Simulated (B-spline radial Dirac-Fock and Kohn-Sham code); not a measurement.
# Kohn-Sham estimates against Dirac-Fock for the levels of Hs

System: the free hassium atom, configuration 1s2 2s2 2p6 3s2 3p6 3d10 4s2 4p6 4d10 4f14 5s2 5p6 5d10 5f14 6s2 6p6 6d6 7s2 (predicted ground configuration).

The density-functional columns are spherical, spin-unpolarised Dirac-Kohn-Sham results without Breit or QED terms: −ε is minus the orbital energy of the initial state and ΔSCF the difference of two total energies, and "half-occupied" is minus the orbital energy with half an electron removed (Slater transition state). The reference in the last column comes from Dirac-Fock ΔSCF + Breit + QED. All numbers are from an atomic code on a B-spline grid, in eV; a selection of levels is shown. The Kohn-Sham columns are given as differences from the reference. For the 1s level of heavy atoms much of the gap between ΔSCF and the reference is the Breit and QED part, -1318.5 eV here; for other levels the error of the functional can be larger.

```tsv
level	PBE −ε − DF	PBE0 −ε − DF	LDA ΔSCF − DF	LDA half-occupied − DF	Dirac-Fock
1s	+436.5	+688.9	+1344.9	+1346.7	173036.5
2s	-148.4	-41.0	+30.7	+30.5	34770.5
2p1/2	-39.5	+44.6	+222.9	+222.6	33712.8
2p3/2	-153.9	-71.5	+26.5	+26.3	24995.3
3s	-128.6	-73.3	-76.0	-76.1	9301.7
3p1/2	-95.8	-47.8	-33.5	-33.7	8810.1
3p3/2	-108.5	-64.9	-58.5	-58.6	6705.6
3d3/2	-82.3	-45.5	-19.6	-19.8	5959.6
3d5/2	-88.0	-51.4	-29.4	-29.6	5587.0
4s	-80.1	-50.3	-58.7	-58.8	2638.6
4p1/2	-67.1	-40.5	-43.9	-44.0	2404.2
4p3/2	-66.3	-42.4	-46.6	-46.7	1809.3
4d3/2	-50.3	-30.7	-29.3	-29.4	1447.3
4d5/2	-50.0	-31.0	-29.9	-30.0	1347.4
4f5/2	-28.1	-14.6	-5.4	-5.6	870.2
4f7/2	-28.8	-15.3	-6.6	-6.7	842.0
5s	-35.2	-21.9	-23.6	-23.7	668.4
5p1/2	-28.8	-17.2	-17.0	-17.1	565.4
5p3/2	-31.2	-20.0	-21.7	-21.8	403.3
5d3/2	-21.0	-12.7	-11.7	-11.8	252.1
5d5/2	-21.0	-12.8	-12.1	-12.2	228.3
5f5/2	-6.2	-2.3	+1.8	+1.7	51.07
5f7/2	-6.3	-2.4	+1.5	+1.4	46.67
6s	-12.0	-7.0	-5.1	-5.1	115.8
6p1/2	-7.9	-4.2	-1.3	-1.3	79.21
6p3/2	-7.0	-4.0	-1.3	-1.4	47.90
6d	-2.8	-2.5	+1.8	+1.7	8.05
7s	-1.5	-0.6	+2.3	+2.3	9.26
```

Values without a named source are computed, but for edge energies of neutral atoms, which are taken from tables.
